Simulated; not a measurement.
Input (CCSD(T)/def2-TZVPP):

Input:
```yaml
crystal:
  periodic: [false, false, false]
  atoms:
    - {symbol: Ba, position_ang: [0.22286265, 0.11814199, 0.09208405]}
    - {symbol: F, position_ang: [-0.93947669, 1.07912345, -1.54686345]}
    - {symbol: F, position_ang: [-0.44722427, -1.81422916, 0.97389600]}
basis:
  gaussian:
    orbitals: def2-TZVPP
magnetization: {spin_polarized: false}
correlation: {method: ccsd_t, electrons: outside_noble_gas}
```

Output:

```
Functional definition: HF
integrals: 0.11 GiB planned
661 factors; integrals over basis functions are off by at most 7.6e-4 eV
mean field: 0.21 GiB planned
mean field evaluation 1: about -6096.5357 eV, gradient 5.4e1 eV
mean field evaluation 2: about -6096.5560 eV, gradient 5.4e1 eV
mean field evaluation 4: about -6101.5019 eV, gradient 1.6e0 eV
mean field evaluation 8: about -6101.5106 eV, gradient 7.6e-2 eV
mean field evaluation 16: about -6098.7675 eV, gradient 4.6e1 eV
mean field -6101.51065231 eV, -224.2263807201 hartree, gradient 2.1e-6 eV, S^2 0.000000; 0 other end points of the search recorded, 0 dependent functions left out
6 core orbitals not correlated, not the lowest: weight in the atoms' cores, before any rotation towards them, 0.873 or more for the frozen orbitals, at most 0.081 for the correlated occupied ones
reference -6101.51065231 eV, -224.2263807201 hartree; 8, 8 occupied and 88, 88 virtual orbitals, 661 factors
second order -15.06125604 eV of doubles, -0.00000000 eV of singles
coupled cluster: 0.26 GiB planned
cycle   1  -14.48127730 eV  change    5.8e-1 eV  update   9.9e-2
cycle   2  -14.77591079 eV  change   -2.9e-1 eV  update   3.9e-2
cycle   3  -14.85375298 eV  change   -7.8e-2 eV  update   1.4e-2
cycle   4  -14.85174447 eV  change    2.0e-3 eV  update   4.4e-3
cycle   5  -14.84649762 eV  change    5.2e-3 eV  update   1.4e-3
cycle   6  -14.84607530 eV  change    4.2e-4 eV  update   5.7e-4
cycle   7  -14.84629885 eV  change   -2.2e-4 eV  update   1.7e-4
cycle   8  -14.84624451 eV  change    5.4e-5 eV  update   6.2e-5
cycle   9  -14.84620286 eV  change    4.2e-5 eV  update   2.4e-5
cycle  10  -14.84620997 eV  change   -7.1e-6 eV  update   8.0e-6
perturbative correction -0.40108002 eV, -0.0147394188 hartree
Total energy: -6116.75794230 eV, -224.7867082922 hartree
```
